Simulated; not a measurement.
`FC(Cl)Br` and `C[SiH2]C(F)Cl` differ in one atom or group.

PBE0-D4/def2-TZVP geometries, multiplicity 1. Each molecule was computed in one conformer, which needn't be the lowest.

Scalar relativity is left out up to krypton.

```
                                          property  `FC(Cl)Br`
               HOMO energy (B3LYP/def2-TZVPP) / eV       -8.34
                 HOMO energy (PBE/def2-TZVPP) / eV       -7.26
size of the dipole moment (ωB97M-V/def2-TZVPP) / D        1.20
             HOMO energy (ωB97M-V/def2-TZVPP) / eV      -10.85
               LUMO energy (B3LYP/def2-TZVPP) / eV       -1.22
                HOMO energy (PBE0/def2-TZVPP) / eV       -8.61
```

(1) Give the same properties after the change, and the shifts. (Estimate.)

## Answers

(1) The calculation gave: 
| property | `C[SiH2]C(F)Cl` | shift |
| --- | --- | --- |
| HOMO energy (B3LYP/def2-TZVPP) / eV | -7.96 | 0.38 |
| HOMO energy (PBE/def2-TZVPP) / eV | -6.78 | 0.48 |
| size of the dipole moment (ωB97M-V/def2-TZVPP) / D | 1.61 | 0.41 |
| HOMO energy (ωB97M-V/def2-TZVPP) / eV | -10.45 | 0.40 |
| LUMO energy (B3LYP/def2-TZVPP) / eV | -0.09 | 1.13 |
| HOMO energy (PBE0/def2-TZVPP) / eV | -8.18 | 0.43 |

With PBE0 the HOMO rises by 0.43 eV and the LUMO rises by 1.10 eV, so the gap widens by about 0.67 eV. PBE moves the HOMO by 0.48 eV and ωB97M-V by 0.40 eV. Dipoles are sizes alone; their direction can turn.

B3LYP here is the variant with VWN-RPA as its local correlation; programs differ in this.

Spin–orbit coupling is left out; it splits and shifts lone-pair levels of the heavy atoms by tenths of an eV.

Positive LUMOs are unbound, so they and the gaps depend on the basis.

Wall times of runs on species here (5 to 11 atoms): PBE0-D4/def2-TZVPP single point (2 runs), 2.6 s each on 2 to 4 threads; B97M-V/def2-TZVPP single point, 6.5 s on 2 threads; wB97M-V/def2-TZVPP single point (2 runs), 8 to 10 s each on 2 to 4 threads; PBE0-D4/def2-TZVP relaxation (2 runs), 21 s each on 2 to 4 threads; PBE0-D4/def2-TZVP vibrational analysis, 66 s on 2 threads. The processor was Arm Neoverse V2 (where recorded). Some hosts were shared, so the times are rough. The program was a development build.
